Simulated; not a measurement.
A set of 12 reactions (substitution), with CCSD(T)/CBS values in kJ/mol:

| reaction | ΔE |
| --- | --- |
| `C=C=C(C)OC` + `[CH3][GeH2][SH]` → `C[S][GeH2][CH3]` + `C=C=COC` | 11.4 |
| `C=[CH][GeH2][SiH3]` + `COCO` → `C=COCOC` + `[SiH3][GeH3]` | 42.5 |
| `CCOCF` + `CCO` → `CCOCOCC` + H–F | -7.8 |
| `C[CH2][InH2]` + `[CH2]1[NH][AlH]1` → `C[N]1[CH2][AlH]1` + `[CH3][InH2]` | 5.5 |
| `CCOCF` + `OBO` → `CCOBO` + `OCF` | 12.0 |
| `C=CC=C` + `[OH][AlH][OH]` → `C=C[O][AlH][OH]` + `C=C` | 59.7 |
| `N=CCS` + `N=CBO` → `OB/C=N/CS` + `C=N` | 40.3 |
| `O=C([SiH3])BO` + NH₃ → `NC(=O)[SiH3]` + `BO` | -34.0 |
| `C=C=C(C)Cl` + `[CH3][GeH]([SH])[Cl]` → `C[S][GeH]([CH3])[Cl]` + `C=C=CCl` | 36.0 |
| `O=C[CH2][GeH3]` + H₂S → `S[CH2][GeH3]` + `C=O` | 54.1 |
| `C[CH2][GeH]` + `OCF` → `CCOCF` + `[GeH2]` | 56.1 |
| `C=NC(C)=N` + `[OH][Ti]([OH])([F])[F]` → `C[O][Ti]([OH])([F])[F]` + `C=NC=N` | 59.0 |

Isolated molecules relaxed with PBE0-D4/def2-TZVP; ΔE leaves out vibrations. CBS: MP2 limit from def2 TZ/QZ plus the TZ coupled-cluster correction, frozen cores. This one scheme is used for every species. DFT in def2-TZVPP. B3LYP here is the variant with VWN-RPA as its local correlation; programs differ in this. def2 core potentials past Kr. For Ge, In, Ti outer-core shells are correlated without core-valence functions, which leaves a few kJ/mol of doubt a bond. Scalar relativity is left out up to krypton. One conformer a species, not always the lowest.

Question: Give the mean, mean absolute and largest difference (level minus CCSD(T)/CBS, kJ/mol) for: PBE-D4, r2SCAN-D4, PBE0-D4, B3LYP-D4, ωB97X-V, ωB97M-V, PBE, r2SCAN, PBE0, CCSD/def2-TZVPP, CCSD(T)/def2-TZVPP, SCS-MP2/def2-QZVPP, HF/CBS(def2), CCSD/CBS(def2). (Estimate.)

Answer: The calculation gave: 
```json
{"level": "PBE-D4", "mean": "-3.0", "mean absolute": "5.2", "largest": "-14.0"}
{"level": "r2SCAN-D4", "mean": "-2.1", "mean absolute": "6.2", "largest": "-16.8"}
{"level": "PBE0-D4", "mean": "-2.2", "mean absolute": "4.5", "largest": "-14.1"}
{"level": "B3LYP-D4", "mean": "-4.3", "mean absolute": "6.3", "largest": "-13.2"}
{"level": "ωB97X-V", "mean": "-3.2", "mean absolute": "5.6", "largest": "-13.1"}
{"level": "ωB97M-V", "mean": "-1.7", "mean absolute": "4.6", "largest": "-9.7"}
{"level": "PBE", "mean": "-2.4", "mean absolute": "6.3", "largest": "17.8"}
{"level": "r2SCAN", "mean": "-1.8", "mean absolute": "6.4", "largest": "-17.2"}
{"level": "PBE0", "mean": "-1.6", "mean absolute": "5.4", "largest": "15.5"}
{"level": "CCSD/def2-TZVPP", "mean": "-0.8", "mean absolute": "3.0", "largest": "-7.6"}
{"level": "CCSD(T)/def2-TZVPP", "mean": "-1.1", "mean absolute": "2.3", "largest": "-5.7"}
{"level": "SCS-MP2/def2-QZVPP", "mean": "-0.5", "mean absolute": "1.6", "largest": "-5.1"}
{"level": "HF/CBS(def2)", "mean": "-4.6", "mean absolute": "11.0", "largest": "27.5"}
{"level": "CCSD/CBS(def2)", "mean": "0.3", "mean absolute": "1.1", "largest": "3.8"}
```

The largest T1 diagnostic in the set is 0.023, for `[OH][Ti]([OH])([F])[F]` (customary mark 0.02).

CCSD(T)/CBS is a level of theory with its own doubt, and the functionals carry their triple-zeta basis error, so these figures describe this set and don't rank the functionals.

Wall times of runs on species here (2 to 19 atoms): PBE0-D4/def2-TZVPP single point (45 runs), 0.15 to 9.5 s each on 2 to 4 threads, plus one NVIDIA H100 GPU for 4 of the runs; B3LYP-D4/def2-TZVPP single point (45 runs), 0.25 to 7.5 s each on 2 to 4 threads, plus one NVIDIA H100 GPU for 4 of the runs; B97M-V/def2-TZVPP single point (31 runs), 0.45 to 14 s each on 2 to 4 threads, plus one NVIDIA H100 GPU for one of the runs; MP2/def2-QZVPP single point (32 runs), 3.2 to 49 s each on 2 to 4 threads, plus one NVIDIA H100 GPU for 4 of the runs; CCSD(T)/def2-QZVPP single point (13 runs), 0.75 s to 5.9 min each on 2 to 4 threads, plus one NVIDIA H100 GPU for 5 of the runs; PBE0-D4/def2-TZVP vibrational analysis (31 runs), 1.2 s to 3.1 min each on 2 to 4 threads, plus one NVIDIA H100 GPU for 3 of the runs. They ran on various AMD EPYC, Arm Neoverse and Intel Xeon processors (where recorded). Some hosts and some GPUs were shared, and the program was a development build.
